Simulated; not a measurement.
Consider the substitution at a C–C bond: `C[C](F)(F)[GeH3]` + `CC(=N)S` → `C/N=C(\C)S` + `F[CH](F)[GeH3]`.

Computed with an electronic-structure code on PBE0-D4/def2-TZVP structures; ΔE is electronic, products minus reactants. CBS: MP2 limit from def2 TZ/QZ plus the TZ coupled-cluster correction, frozen cores. DFT in def2-TZVPP. B3LYP here is the variant with VWN-RPA as its local correlation; programs differ in this. For Ge outer-core shells are correlated without core-valence functions, which leaves a few kJ/mol of doubt a bond. Scalar relativity is left out up to krypton. Each species was taken in one conformer, which may not be the lowest.

```json
{"level": "PBE0-D4", "ΔE (kcal/mol)": "13.3"}
{"level": "B2PLYP", "ΔE (kcal/mol)": "13.4"}
{"level": "PBE", "ΔE (kcal/mol)": "13.1"}
{"level": "B3LYP", "ΔE (kcal/mol)": "13.0"}
{"level": "HF/def2-TZVPP", "ΔE (kcal/mol)": "13.8"}
{"level": "CCSD/def2-TZVPP", "ΔE (kcal/mol)": "14.0"}
{"level": "SCS-MP2/def2-QZVPP", "ΔE (kcal/mol)": "13.5"}
{"level": "CCSD/CBS(def2)", "ΔE (kcal/mol)": "14.6"}
```

Question: What does CCSD(T)/CBS give? (Estimate.)

Answer: the program gave: +14.6 kcal/mol. The listed levels differ from it by -1.3, -1.2, -1.5, -1.6, -0.8, -0.6, -1.1, 0.0 kcal/mol.

Largest T1 diagnostic among the species: 0.013.

CCSD(T)/CBS has its own doubt, a few kJ/mol and more with outer-core shells, so smaller differences from it don't rank the levels.

Wall-clock times of runs on species here (8 to 12 atoms): PBE0-D4/def2-TZVPP single point (4 runs), 1.2 to 3.8 s each; CCSD(T)/def2-TZVPP single point (4 runs), 23 s to 5.4 min each. They ran on 2 to 4 threads of various AMD EPYC and Arm Neoverse processors. The hosts were shared with other jobs. The program was a development build.
